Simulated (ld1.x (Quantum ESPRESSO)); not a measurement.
PBEsol PAW dataset for hafnium (Hf), scalar-relativistic all-electron reference.

Input for ld1.x (Quantum ESPRESSO) 7.5:

```
&input
   title='Hf', zed=72., rel=1, dft='PBESOL', iswitch=3,
   config='[Xe] 4f14 5d2 5f-2 6s2 6p0',
   nld=4, rlderiv=3.20, eminld=-5.0, emaxld=5.0, deld=0.02
 /
 &inputp
   pseudotype=3, lpaw=.true., tm=.true., lloc=-1, rcloc=1.50,
   nlcc=.true., new_core_ps=.true.,
   which_augfun='PSQ', rmatch_augfun_nc=.true.,
   file_pseudopw='Hf.UPF', file_wfcaegen='ae.wfc', file_wfcncgen='nc.wfc', file_beta='beta', file_chi='chi', file_wfcusgen='us.wfc'
 /
8
6S  1  0   2.00   0.00  2.60  2.95  0.0
6S  1  0   0.00   1.10  2.60  2.95  0.0
5P  2  1   6.00   0.00  1.75  2.40  0.0
6P  3  1   0.00   0.00  1.75  2.40  0.0
5D  3  2   2.00   0.00  1.65  1.85  0.0
5D  3  2   0.00   0.65  1.65  1.85  0.0
5F  4  3  -2.00   0.15  1.70  2.30  0.0
5F  4  3  -2.00   1.55  1.70  2.30  0.0
 &test
   configts(1)='5p6 5d2 6s2 6p0'
 /
```

Command:

```bash
ld1.x < Hf.in > Hf.out
```

The program printed (shortened: banner, matrices, multipoles, cross overlaps and the repeated all-electron block are left out):

```
[... start of the log left out ...]
     s(6P/6P) =  1.000000  <r> =   5.0709  <r2> =   30.0624  r(max) =   4.0484

     ------------------------ End of All-electron run ------------------------

     --------------------- Generating PAW atomic setup --------------------

      Generating local potential from pseudized AE potential:
      Matching radius rcloc =   1.5000

      Local pseudo, rcloc= 1.489 Estimated cut-off energy=    11.27 Ry

      Computing core charge for nlcc:

       r > 1.00 : true rho core
      Core charge pseudized with two Bessel functions
      Integrated core pseudo-charge :  22.34
      Wfc-us  6S rcutus= 2.925  Estimated cut-off energy=     5.21 Ry
      Wfc-us  6S rcutus= 2.925  Estimated cut-off energy=     8.13 Ry
      Wfc-us  5P rcutus= 2.395  Estimated cut-off energy=    15.18 Ry
      Wfc-us  6P rcutus= 2.395  Estimated cut-off energy=    28.47 Ry
      Wfc-us  5D rcutus= 1.865  Estimated cut-off energy=    32.14 Ry
      Wfc-us  5D rcutus= 1.865  Estimated cut-off energy=    34.24 Ry
      Wfc-us  5F rcutus= 2.278  Estimated cut-off energy=    26.93 Ry
      Wfc-us  5F rcutus= 2.278  Estimated cut-off energy=    28.30 Ry

     Required augmentation: PSQ   radius:    2.950000

     Q pseudized with Bessel functions
     Expected ecutrho=     182.7728 due to l1=  3   l2=  3

 %%%%%%%%%%%%%%%%%%%%%%%%%%%%%%%%%%%%%%%%%%%%%%%%%%%%%%%%%%%%%%%%%%%%%%%%%%%%%%
     Error in routine new_paw_hamiltonian (1):
     negative rho
 %%%%%%%%%%%%%%%%%%%%%%%%%%%%%%%%%%%%%%%%%%%%%%%%%%%%%%%%%%%%%%%%%%%%%%%%%%%%%%

     stopping ...
```

The run stopped because the spherical valence density built from the smooth waves and the augmentation charge turned negative at some radius.

The run took about 0.17 s on one core of a shared server CPU.
